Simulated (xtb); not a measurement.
C$_{3}$H$_{10}$Si, singlet, geometry from GFN2-xTB.

Input for xtb:
```
$ xtb mol.xyz --gfn 1 --etemp 3000 --json

# file mol.xyz
14

Si     0.04227581     0.17410565     0.35767998
C     -0.94677323     1.32330318    -0.79306653
C      1.75998590    -0.15337865    -0.39419538
C     -0.88714883    -1.47441790     0.56171541
H      0.19817869     0.81616493     1.67671672
H     -1.08207267     0.88244973    -1.77698739
H     -1.93349276     1.53106784    -0.39013129
H     -0.44225768     2.27526120    -0.92863343
H      2.35085242    -0.80627152     0.24121477
H      1.68499224    -0.62713212    -1.36922950
H      2.31726365     0.76979478    -0.52198718
H     -1.02111986    -1.97760373    -0.39202130
H     -1.87270611    -1.32118853     0.99105908
H     -0.34788226    -2.15306147     1.21575889
```

**Question.** What does this run give for the HOMO-LUMO gap, dipole moment, partial charges in atom order, total energy (a free energy at this electronic temperature)?

**Answer.** 
The HOMO-LUMO gap is 7.37 eV, the dipole moment is 0.75 D and the partial charges in atom order is Si1 0.23, C2 -0.20, C3 -0.20, C4 -0.20, H5 -0.07, H6 0.05, H7 0.05, H8 0.05, H9 0.05, H10 0.05, H11 0.05, H12 0.05, H13 0.05, H14 0.05. The total energy (a free energy at this electronic temperature) is -13.5902 Eh.
